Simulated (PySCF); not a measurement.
Computed Raman spectrum (relative Raman activity) of a molecule C₂H₄BFO₂. Coordinates come from a B3LYP-D3(BJ)/def2-SVP optimisation. The values are those of a single conformer. These are B3LYP-D3(BJ)/def2-SVP run with PySCF 2.14.0 values and carry that method's errors. Frequencies are harmonic and unscaled.

Lines under 2 % of the strongest are left out, and lines within 2 cm⁻¹ are merged.

```
ν (cm⁻¹)  relative intensity
--------  ------------------
505                      2.0
797                      9.8
1001                     2.1
1121                     4.1
1381                     3.5
1436                      11
1446                      11
1892                     5.7
2678                      78
3050                     100
3128                      51
3182                      51
```

Q: Which structure fits?
A. CC1OB(F)O1
B. O=CB(O)CF
C. CC(=O)OBF
D. OB1OC[C@H]1F

A: C, CC(=O)OBF
